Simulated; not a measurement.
Reactions of CH6B3Cl, SMILES `BB(C)BCl`.

Gas-phase electronic energies from the program, PBE0-D4/def2-TZVP geometries. CCSD(T)/CBS is the MP2 limit (def2-TZVPP, def2-QZVPP) plus CCSD(T) − MP2 in def2-TZVPP, frozen cores. This one scheme is used for every species. def2 core potentials past Kr. For In, Se outer-core shells are correlated without core-valence functions, which leaves a few kJ/mol of doubt a bond. Scalar relativity is left out up to krypton. One conformer a species, not always the lowest. Close contacts that the SMILES don't draw, and that count in the energies: O···B 1.66 Å in `BC(O)O`; O···B 1.70 Å in `BC(O)OBCl`.

Task: Order these by ΔE at CCSD(T)/CBS, lowest first. (An estimate is asked.)
A. `BB(C)BCl` + `F[CH2][InH][SiH3]` → `CB([SiH3])BCl` + `[BH2][InH][CH2]F`
B. `BB(C)BCl` + `COCS` → `BB(C)C` + `SCOBCl`
C. `BB(C)BCl` + `BC(O)O` → `BC(O)OBCl` + `BBC`
D. `BB(C)BCl` + H₂Se → `ClB[SeH]` + `BBC`
E. `BB(C)BCl` + `FC[SiH2]F` → `B[SiH2]CF` + `CB(F)BCl`
F. `BB(C)BCl` + HCl → `BB(C)Cl` + `BCl`
G. `BB(C)BCl` + CH₃NH₂ → `CNBCl` + `BBC`

Result: B (-222.7 kJ/mol), G (-148.9 kJ/mol), C (-128.0 kJ/mol), F (-97.6 kJ/mol), D (-78.7 kJ/mol), E (+21.6 kJ/mol), A (+50.1 kJ/mol).

Largest T1 diagnostic: 0.014, for `[BH2][InH][CH2]F`.

Wall-clock times of runs on species here (2 to 12 atoms): PBE0-D4/def2-TZVPP single point (20 runs), 0.2 to 4.8 s each; PBE0-D4/def2-TZVP vibrational analysis (15 runs), 1.5 s to 3.1 min each. They ran on 2 to 4 threads of various AMD EPYC and Arm Neoverse processors (where recorded). Some hosts were shared, so the times are rough. The program was a development build.
